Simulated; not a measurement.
Results of a calculation; reference values are marked as such.
Fm LXVI, 35 electrons, occupied as [Ar] 3d10 4s2 4p5.

Code: a radial shooting solver on a logarithmic mesh with Libxc functionals. Model: non-relativistic Kohn-Sham, PBE, spin-polarised, spherical densities, point nucleus; open shells are filled with parallel spins first (spin-orbit coupling, left out, can overturn this in heavy ions); relativity is left out, which matters for an element this heavy.

Energy parts (hartree):
total: -27653.3573
kinetic: 27651.3534
electron-nucleus: -59521.4460
Hartree: 4551.3954
exchange-correlation: -334.6600

Orbitals (lengths in bohr, moments of r in powers of bohr; <r^-3> diverges for s and p1/2):
| orbital | occ. | eigenvalue (hartree) | <r^-3> | <r> |
|---|---|---|---|---|
| 1s up | 1 | -4537.260 | - | 0.01511 |
| 1s down | 1 | -4537.205 | - | 0.01511 |
| 2s up | 1 | -920.3321 | - | 0.06294 |
| 2s down | 1 | -920.3041 | - | 0.06294 |
| 2p up | 3 | -897.8292 | 36620 | 0.05302 |
| 2p down | 3 | -897.7822 | 36610 | 0.05302 |
| 3s up | 1 | -338.6221 | - | 0.1527 |
| 3s down | 1 | -338.5773 | - | 0.1527 |
| 3p up | 3 | -327.9801 | 8835 | 0.1443 |
| 3p down | 3 | -327.9281 | 8835 | 0.1443 |
| 3d up | 5 | -308.6161 | 1620 | 0.1244 |
| 3d down | 5 | -308.5688 | 1620 | 0.1243 |
| 4s up | 1 | -171.0270 | - | 0.2917 |
| 4s down | 1 | -170.8105 | - | 0.2918 |
| 4p up | 3 | -166.1081 | 3125 | 0.2861 |
| 4p down | 2 | -165.8926 | 3125 | 0.2862 |
| 4d up | 0 | -157.4998 | 559.4 | 0.2717 |
| 4d down | 0 | -157.3025 | 560.1 | 0.2716 |
| 5s up | 0 | -103.0714 | - | 0.4782 |
| 5s down | 0 | -102.9868 | - | 0.4784 |

The highest occupied level is 4p down at -4514.2 eV. Summed over all electrons, <r^2> = 1.060 bohr^2, which gives a Langevin (diamagnetic) susceptibility term of -0.839 x 10^-6 cm^3/mol.

Timing: the run behind this took 0.12 s of wall time on one thread (processor not recorded).
